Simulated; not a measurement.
Values are calculated unless marked as measured or tabulated.
Polarisability of the neptunium ion Np+, [Rn] 5f4 6d1 7s1, at imaginary frequency. Code: a radial shooting solver on a logarithmic mesh with Libxc functionals. Model: scalar-relativistic Kohn-Sham, LDA (Slater exchange, Perdew-Wang correlation), spin-polarised, spherical densities, finite nucleus; open shells are filled with parallel spins first (spin-orbit coupling, left out, can overturn this in heavy ions); Fermi nuclear charge, rms radius 5.7436 fm. Response by self-consistent Sternheimer equations with the Hartree and adiabatic LDA kernel, the relativistic mass of each level held fixed and spin-orbit coupling left out.

w (hartree),alpha1(iw) (bohr^3)
0.00266,64.70
0.0143,64.27
0.0360,61.99
0.0697,55.93
0.118,45.79
0.186,34.15
0.280,24.09
0.413,16.72
0.605,11.57
0.892,7.817
1.35,4.950
2.12,2.813
3.59,1.366
6.94,0.5070
17.5,0.1135

Static values: alpha1 = 64.72 bohr^3 (9.590 angstrom^3; uncoupled 107.1).

Timing: the calculation behind this took 2.1 s on one thread (processor not recorded).
